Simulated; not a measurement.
Ag(CO)(SeMe) (C2H3AgOSe). Total charge 0; singlet. Geometry PBE-D4/def2-SVP, basis def2-TZVP.

Cartesian coordinates in Å:
```
Ag -0.280 -0.735 -1.334
C -1.887 -1.084 -2.480
O -2.825 -1.265 -3.115
Se 1.686 -0.339 0.011
C 0.917 0.708 1.512
H 0.462 1.648 1.150
H 1.759 0.952 2.187
H 0.169 0.115 2.068
```

```tsv
run	HOMO (eV)	LUMO (eV)
A	-7.66	0.72
B	-5.51	-2.77
C	-5.79	-2.47
D	-5.67	-2.55
E	-4.86	-3.37
F	-6.81	-1.53
```

In the def2 sets Ag takes a core potential; there is no spin–orbit coupling. B3LYP takes the VWN-RPA correlation.

Task: The runs used B3LYP, CAM-B3LYP, HF, PBE, PBE0, r2SCAN0. Estimate which is which.

Result: A HF (100 % exact exchange); B B3LYP (20 % exact exchange); C r2SCAN0 (25 % exact exchange); D PBE0 (25 % exact exchange); E PBE (0 % exact exchange); F CAM-B3LYP (range-separated). Exact exchange lowers occupied and raises empty levels; among semilocal functionals meta-GGAs tend to open the gap a little, and such runs are hard to tell apart. The gap grows from 1.49 eV (PBE) to 8.39 eV (HF).

Time and hardware: 6 timed runs behind this (inputs of 8 atoms) took 2.3 to 6 s of wall time each (median 3.4 s), on 4 threads of Arm Neoverse V1. Among them: PBE-D4/def2-TZVP single point, 2.3 s. The hosts were shared, and the program was a development build.
